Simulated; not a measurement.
Reactions of C₂H₇BF₂Si, SMILES `C[Si](C)(F)BF`.

Gas-phase electronic energies from the program, PBE0-D4/def2-TZVP geometries. CCSD(T)/CBS adds triple-zeta CCSD(T) − MP2 to the extrapolated MP2 energy (def2 sets, frozen cores). This one scheme is used for every species. Each species was taken in one conformer, which may not be the lowest.

**Question.** Order these by ΔE at CCSD(T)/CBS, lowest first. (An estimate is asked.)
A. `C[Si](C)(F)BF` + `C[CH](F)[AlH2]` → `C[CH]([AlH2])BF` + `C[Si](C)(F)F`
B. `C[Si](C)(F)BF` + `CC(F)F` → `C[Si](C)(F)F` + `CC(F)BF`
C. `C[Si](C)(F)BF` + `CC(C)N` → `C[Si](C)(C)F` + `CC(N)BF`
D. `C[Si](C)(F)BF` + `CO[SiH3]` → `FBO[SiH3]` + `C[Si](C)(C)F`
E. `C[Si](C)(F)BF` + `F[CH2][AlH2]` → `C[Si](C)(F)[AlH2]` + `FBCF`
F. `C[Si](C)(F)BF` + `C[NH][AlH2]` → `CNBF` + `C[Si](C)(F)[AlH2]`
G. `C[Si](C)(F)BF` + `C#N` → `C[Si](C)(F)C#N` + `BF`
H. `C[Si](C)(F)BF` + `C[SiH3]` → `FB[SiH3]` + `C[Si](C)(C)F`

**Answer.** A (-337.7 kJ/mol), D (-295.7 kJ/mol), B (-234.6 kJ/mol), G (-87.1 kJ/mol), C (-76.3 kJ/mol), F (-61.7 kJ/mol), E (-41.7 kJ/mol), H (-18.3 kJ/mol).

Largest T1 diagnostic: 0.014, for `FB[SiH3]`.

Wall-clock times of runs on species here: PBE0-D4/def2-TZVP vibrational analysis (17 runs), 2.1 s to 3.7 min each. They ran on 2 to 4 threads of various AMD EPYC and Arm Neoverse processors (where recorded). Some shared hosts; development build.
